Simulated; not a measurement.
Computed with an electronic-structure code on PBE0-D4/def2-TZVP structures; ΔE is electronic, products minus reactants. CCSD(T)/CBS is the MP2 limit (def2-TZVPP, def2-QZVPP) plus CCSD(T) − MP2 in def2-TZVPP, frozen cores. This one scheme is used for every species. DFT in def2-TZVPP. B3LYP here is the variant with VWN-RPA as its local correlation; programs differ in this. For Ga outer-core shells are correlated without core-valence functions, which leaves a few kJ/mol of doubt a bond. Scalar relativity is left out up to krypton. One conformer a species, not always the lowest. Close contacts that the SMILES don't draw, and that count in the energies: Ga···F 2.23 Å in `FC(F)[O][GaH2]`.

`FC(F)[O][GaH2]` + H–F → `[F][GaH2]` + `OC(F)F`  (ligand exchange at a Ga–O bond)

`FC(F)[O][GaH2]`:

Z-matrix (Å, degrees):
```
C
F 1 1.469
O 1 1.297 2 106.2
F 1 1.348 2 103.4 3 120.9
Ga 1 2.544 2 60.8 3 7.5
H 1 1.094 2 104.8 3 -125.3
H 5 1.553 1 110.6 2 86.8
H 5 1.554 1 115.4 2 -79.9
```

H–F:

Z-matrix (Å, degrees):
```
F
H 1 0.920
```

`[F][GaH2]`:

```xyz
4

F    -1.429    0.579    0.539
Ga    0.110   -0.045   -0.042
H     0.714    0.772   -1.220
H     0.605   -1.306    0.722
```

`OC(F)F`:

Z-matrix (Å, degrees):
```
C
F 1 1.355
F 1 1.355 2 105.7
O 1 1.346 2 111.4 3 -121.2
H 1 1.091 2 109.4 3 117.7
H 4 0.966 1 108.8 2 58.9
```

(1) Is it downhill or uphill in electronic energy at CCSD(T)/CBS, and by how much? (Estimate.)

(2) What do these levels give: B97M-V, B3LYP-D4, B2PLYP, r2SCANh, HF/def2-TZVPP, SCS-MP2/def2-QZVPP? (Estimate.)

Largest T1 diagnostic among the species: 0.014.

## Answers

(1) The calculation gave: Downhill: ΔE = -18.4 kJ/mol.

(2) The program gave: B97M-V -28.3, B3LYP-D4 -28.5, B2PLYP -29.3, r2SCANh -25.2, HF/def2-TZVPP -45.0, SCS-MP2/def2-QZVPP -22.6 kJ/mol.

The D4 term adds +7.9 kJ/mol with B3LYP and +4.2 kJ/mol with PBE0; it sums over pairs of atoms, weighted by their polarisabilities, and B3LYP, whose exchange is more repulsive, gets the larger term. Leaving LDA and LC-ωPBE aside and taking each functional with its dispersion term where it has one, the values, not all of them listed here, spread over 7.7 kJ/mol, from CAM-B3LYP-D4 to r2SCAN-D4. LDA lies +9.1 kJ/mol from PBE without D4. In def2-TZVPP, CCSD(T) changes the Hartree–Fock value by +25.7 kJ/mol (the triples alone add +4.6 kJ/mol) and MP2 changes it by +28.1 kJ/mol.

Wall times of runs on species here (2 to 8 atoms): PBE0-D4/def2-TZVPP single point (4 runs), 0.15 to 2.5 s each; LC-wPBE/def2-TZVPP single point (2 runs), 1.8 to 1.9 s each; r2SCAN-D4/def2-TZVPP single point (4 runs), 0.5 to 3.5 s each; B97M-V/def2-TZVPP single point (4 runs), 0.45 to 6 s each; PBE0-D4/def2-TZVP relaxation (4 runs), 0.76 to 38 s each; PBE0-D4/def2-TZVP vibrational analysis (4 runs), 1.2 to 91 s each. They ran on 2 to 4 threads of Arm Neoverse V2 (where recorded). Some hosts were shared, so the times are rough. The program was a development build.
